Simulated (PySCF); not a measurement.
PySCF was given this input:
```python
from pyscf import gto, scf, mp

mol = gto.Mole()
mol.atom = '''
    O    -0.000000   -0.000000   -0.107036
    H     0.000000    0.000000    0.856289
'''
mol.basis = '6-31g**'
mol.charge = 0
mol.spin = 1
mol.verbose = 4
mol.build()

mf = scf.UHF(mol)
mf.kernel()

pt = mp.MP2(mf, frozen=1)
pt.kernel()
print('E(MP2) = %.10f' % pt.e_tot)
```

Task: What does this run give for the SCF-reference <S^2>, total energy?

Result: 
```
Item                        Result
-------------------  -------------
SCF-reference <S^2>          0.755
total energy         -75.529654 Ha
```

These values belong to the state on which the SCF converged, which isn't shown to be the lowest.
